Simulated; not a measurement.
Cost and result up the ladder for closo-1,6-C2B4 (C₂H₆B₄) (12 atoms). Total charge 0; singlet. Geometry: PBE0-D4/def2-SVP.

```xyz
12

B     0.840    0.846    0.194
B     0.866   -0.834   -0.116
B    -0.866    0.835    0.117
B    -0.841   -0.845   -0.194
C     0.047    0.196   -1.062
C    -0.046   -0.197    1.062
H     0.094    0.395   -2.131
H     1.670    1.680    0.385
H     1.720   -1.658   -0.231
H    -0.094   -0.395    2.131
H    -1.720    1.658    0.231
H    -1.670   -1.680   -0.385
```

The program on 4 threads of Arm Neoverse V2 on a shared host. Times are rough, and most runs start from the orbitals of an earlier one. PBE0-D4/def2-TZVP serves as the yardstick here, not as an exact answer. Differences are given only for rows in sets of like size (and for xTB, whose basis is part of the method), since another set adds its own error. Binding counts from free atoms at the same level (B doublet, C triplet, H doublet; other spins of the atoms weren't run), without zero-point energy or a counterpoise term.

LC-ωPBE has ω = 0.4 bohr⁻¹. Correlated methods freeze 6 core orbitals.

Correlated methods converge slowly with the basis.

```
                         level  functions  wall time  binding energy per atom (eV)  difference from PBE0-D4/def2-TZVP (eV)
               PBE-D4/def2-SVP        114     0.85 s                          4.62                                       –
              PBE0-D4/def2-SVP        114     0.95 s                          4.58                                       –
         LDA (SPW92)/def2-TZVP        222      1.1 s                          5.06                                    0.55
           revPBE-D4/def2-TZVP        222      1.7 s                          4.44                                   -0.07
             LC-ωPBE/def2-TZVP        222        2 s                          4.49                                   -0.02
PBE-D4/def2-TZVP (with forces)        222      2.1 s                          4.56                                    0.04
             PBE0-D4/def2-TZVP        222      2.4 s                          4.51                                    0.00
           r2SCAN-D4/def2-TZVP        222      3.2 s                          4.49                                   -0.02
             CCSD(T)/def2-TZVP        222       56 s                          4.25                                   -0.26
```
